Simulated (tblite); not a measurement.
C5H10ClN.
SMILES with atom numbers: `[CH3:1][C@H:2]([NH2:3])[CH2:4]/[CH:5]=[CH:6]/[Cl:7]` (hydrogens: H8, H9, H10 on C1; H11 on C2; H12, H13 on N3; H14, H15 on C4; H16 on C5; H17 on C6)

Computed with GFN2-xTB (tblite), gas phase: nudged elastic band of 9 images (0 to 8), spring 0.2 eV/Å², climbing image at the end, force threshold 0.05 eV/Å. The top image wasn't refined or checked by frequencies; at this threshold it can lie a kcal/mol or more above the true saddle point of the method.

The band describes a rotation about C2–C4 (sp3 carbon bound to nitrogen, allylic carbon), followed by the dihedral N3–C2–C4–C5, from the optimised start (169°) to a second optimised geometry at -68°.

Question: Give the energy profile along the converged band.

Answer: 
```json
{"image": "0", "dihedral (°)": "169", "E (eV)": "0.000", "C2–C4 (Å)": "1.538", "N3···C5 (Å)": "3.75", "largest true force (eV/Å)": "0.01"}
{"image": "1", "dihedral (°)": "-176", "E (eV)": "0.020", "C2–C4 (Å)": "1.540", "N3···C5 (Å)": "3.76", "largest true force (eV/Å)": "0.02"}
{"image": "2", "dihedral (°)": "-161", "E (eV)": "0.069", "C2–C4 (Å)": "1.545", "N3···C5 (Å)": "3.74", "largest true force (eV/Å)": "0.04"}
{"image": "3", "dihedral (°)": "-145", "E (eV)": "0.126", "C2–C4 (Å)": "1.551", "N3···C5 (Å)": "3.69", "largest true force (eV/Å)": "0.04"}
{"image": "4", "dihedral (°)": "-129", "E (eV)": "0.157", "C2–C4 (Å)": "1.555", "N3···C5 (Å)": "3.60", "largest true force (eV/Å)": "0.04"}
{"image": "5", "dihedral (°)": "-113", "E (eV)": "0.140", "C2–C4 (Å)": "1.554", "N3···C5 (Å)": "3.48", "largest true force (eV/Å)": "0.04"}
{"image": "6", "dihedral (°)": "-98", "E (eV)": "0.092", "C2–C4 (Å)": "1.549", "N3···C5 (Å)": "3.33", "largest true force (eV/Å)": "0.04"}
{"image": "7", "dihedral (°)": "-82", "E (eV)": "0.044", "C2–C4 (Å)": "1.545", "N3···C5 (Å)": "3.16", "largest true force (eV/Å)": "0.04"}
{"image": "8", "dihedral (°)": "-68", "E (eV)": "0.018", "C2–C4 (Å)": "1.542", "N3···C5 (Å)": "3.00", "largest true force (eV/Å)": "0.01"}
```

Barriers of this band. The top is image 4 at -129°: 0.157 eV forward and 0.139 eV back; the end lies 0.018 eV above the start. The central bond is 0.017 Å longer at the top than at the start.

Other torsions move too; by image: C2–C4–C5–C6 (116, 115, 114, 112, 111, 111, 110, 110, 100°).

Question: What rate follows at 200 K for crossing this barrier forward?

Answer: Taking the electronic barrier for the free energy of activation (no zero-point or entropy terms, transmission 1), rate = (kT/h)·exp(−ΔE/kT) ≈ 5 × 10^8 s⁻¹, whose inverse is 2 × 10^-9 s. An error of 1 kcal/mol in the barrier changes this by a factor of 12, and the method and the loose band can each miss by that much or more.

Question: How would the two end points share their population at 200 K, from these energies alone?

Answer: exp(−ΔE/kT) with ΔE = 0.018 eV gives 0.35 for the higher one (end) against 1 for the lower, without vibrational, rotational or degeneracy terms. GFN2-xTB can put conformers this close in the wrong order.

Question: How long is the path, and how are the images spaced?

Answer: Cartesian distances between aligned neighbours (all atoms, Å): 0.83, 0.83, 0.83, 0.85, 0.84, 0.85, 0.86, 0.86; the sum is 6.76 Å, and the top lies 50 % of the way along.

What follows is the cost of the whole band run. Time: 5.1 s; peak memory 0.19 GiB. Hardware: one thread, Intel Xeon Platinum 8488C (x86_64), no GPU, on a shared host.
